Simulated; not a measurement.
All-electron atom: Fl in [Rn] 5f14 6d9.75 7s2 7p2 6f0.25 (fractional occupations, a model configuration). Method: scalar-relativistic Kohn-Sham, LDA (Slater exchange, Perdew-Wang correlation), spin-unpolarised, spherical densities, finite nucleus; Fermi nuclear charge, rms radius 6.1 fm (estimated from 0.836 A^(1/3) + 0.57 fm); computed with a radial shooting solver on a logarithmic mesh with Libxc functionals.

Unscreened Slater integrals over Kohn-Sham orbitals (hartree). Empty in this configuration: 7d.

F0(6f,6f): 0.023156
F2(6f,6f): 0.015118
F4(6f,6f): 0.010913
F6(6f,6f): 0.0084199
F0(6f,7p): 0.026713
F2(6f,7p): 0.00030637
G2(6f,7p): 3.4284e-07
G4(6f,7p): 2.1626e-07
F0(6f,7s): 0.026713
G3(6f,7s): 2.3212e-08
F0(6f,6d): 0.026713
F2(6f,6d): 6.2859e-05
F4(6f,6d): 3.7297e-07
G1(6f,6d): 1.1613e-08
G3(6f,6d): 6.5684e-09
G5(6f,6d): 4.4825e-09
F0(6f,7d): 0.024209
F2(6f,7d): 0.014910
F4(6f,7d): 0.010507
G1(6f,7d): 0.017823
G3(6f,7d): 0.012096
G5(6f,7d): 0.0089799
F0(7p,7p): 0.26704
F2(7p,7p): 0.14271
F0(7p,7s): 0.31484
G1(7p,7s): 0.14583
F0(7p,6d): 0.33169
F2(7p,6d): 0.10690
G1(7p,6d): 0.047804
G3(7p,6d): 0.037527
F0(7p,7d): 0.031522
F2(7p,7d): 0.00086236
G1(7p,7d): 0.00024034
G3(7p,7d): 0.00014555
F0(7s,7s): 0.42034
F0(7s,6d): 0.47588
G2(7s,6d): 0.16149
F0(7s,7d): 0.031545
G2(7s,7d): 2.6575e-05
F0(6d,6d): 0.58853
F2(6d,6d): 0.31366
F4(6d,6d): 0.21104
F0(6d,7d): 0.031554
F2(6d,7d): 0.00021210
F4(6d,7d): 2.9814e-05
G0(6d,7d): 1.2755e-05
G2(6d,7d): 1.5642e-05
G4(6d,7d): 1.2647e-05
F0(7d,7d): 0.025750
F2(7d,7d): 0.015515
F4(7d,7d): 0.010852

Derived for the open shells (J is the average intra-shell exchange parameter used in DFT+U). 6d: Racah B = F2/49 - 5 F4/441 = 0.004009 hartree, C = 35 F4/441 = 0.01675 hartree, C/B = 4.18, F4/F2 = 0.673, J = (F2 + F4)/14 = 0.03748 hartree. 7p: J = F2/5 = 0.02854 hartree. 6f: F4/F2 = 0.722, F6/F2 = 0.557, J = (286 F2 + 195 F4 + 250 F6)/6435 = 0.001330 hartree.

The run behind this needed 0.38 s of wall time on one thread of Arm Neoverse N1. The host was shared with other jobs, which can slow a run.
